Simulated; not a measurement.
Question: Coulomb parameter of the 4f shell of the europium ion Eu2+ in the model configuration [Xe] 4f6 6p1, as a second difference U = [E(n + 0.5) + E(n - 0.5) - 2 E(n)] / (0.5)^2 with all orbitals relaxed. "Bare": the charge of the atom changes with n. "Screened": the 6p shell takes up the change at fixed total charge, which measures U(4f,4f) + U(6p,6p) - 2 U(4f,6p). All-electron calculation, scalar-relativistic Kohn-Sham, PBE, spin-unpolarised, spherical densities, point nucleus. Program: a radial shooting solver on a logarithmic mesh with Libxc functionals. Estimate both.

Answer: U(bare) = 17.261 eV, U(screened by 6p) = 8.417 eV, against the Slater integral F0(4f,4f) = 28.794 eV with frozen orbitals.

Time and hardware: 5 timed runs behind this needed 0.12 to 0.14 s of wall time each (median 0.13 s), on one thread (processor not recorded).
